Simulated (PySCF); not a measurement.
**NMR parameters of Nb(NMe)(OH)3**

Nb(NMe)(OH)3, CH6NNbO3, point group C1.

Cartesian coordinates in Å; atom numbers follow the order of the lines, from 1:
```xyz
12

Nb    0.040   -0.005   -0.994
N     0.000   -0.002    0.753
C     0.017    0.003    2.170
H     0.659   -0.804    2.566
H     0.409    0.958    2.563
H    -0.994   -0.140    2.592
O     1.871    0.340   -1.465
H     2.192    0.404   -2.370
O    -1.112    1.355   -1.669
H    -1.651    2.029   -1.247
O    -0.541   -1.699   -1.644
H    -0.776   -2.520   -1.204
```

GIAO calculations in PySCF 2.14 on the PBE0-D3(BJ)/def2-SVP structure: isolated species, scalar relativity only through the core potential, equivalent atoms averaged; basis pcSseg-1 (def2-TZVP on Nb).

**Question.** Give the isotropic shieldings (ppm) with PBE0, wB97X-D.

**Answer.** 
```
             atoms                         environment    PBE0  wB97X-D
         O7/O9/O11              oxygen bonded to Nb, H   111.2    122.0
                N2            nitrogen bonded to C, Nb  -108.1   -105.8
                C3             carbon bonded to N, 3 H   133.4    134.6
        H8/H10/H12  hydrogen on an oxygen bonded to Nb   25.49    25.64
          H4/H5/H6    hydrogen on a carbon bonded to N   27.77    28.03
HOMO–LUMO gap (eV)                                   –    6.82    10.42
```

**Question.** And the chemical shifts, against references computed in the same way?

**Answer.** 
| atoms | nucleus, reference | PBE0 | wB97X-D |
| --- | --- | --- | --- |
| O7/O9/O11 | ¹⁷O, H2O | 223.4 | 211.2 |
| N2 | ¹⁵N, NH3 | 373.8 | 369.8 |
| C3 | ¹³C, TMS | 51.0 | 49.9 |
| H8/H10/H12 | ¹H, TMS | 5.77 | 5.74 |
| H4/H5/H6 | ¹H, TMS | 3.49 | 3.35 |

**Question.** Which part of the shielding of O7/O9/O11 depends on the functional?

**Answer.** Diamagnetic: PBE0 392, wB97X-D 393 ppm; paramagnetic: PBE0 -281, wB97X-D -271 ppm. The diamagnetic part, set mainly by inner electrons, hardly moves; the paramagnetic part goes with low-lying magnetically allowed excitations and carries the spread.

Nb is described by an effective core potential, so it has no shielding of its own here; spin–orbit effects on the atoms bonded to it, which can be large, are absent, and the values of these neighbours are rough. Experimental scales use liquid or dissolved standards, which lie at an offset from isolated NH3 (liquid NH3: subtract about 20 ppm) and H2O (liquid H2O: subtract about 36 ppm). Unscaled 15N shifts of sp2 nitrogen come out 20 to 40 ppm too high even then.

Wall-clock times with 12 atoms in the input: wB97X-D/pcSseg-1 Nb:def2-TZVP NMR shielding, 25 s; PBE0/pcSseg-1 Nb:def2-TZVP NMR shielding, 28 s. They ran on one thread of Arm Neoverse V1. The times give a sense of scale, and aren't a controlled comparison. The hosts were shared with other jobs, which can slow a run.
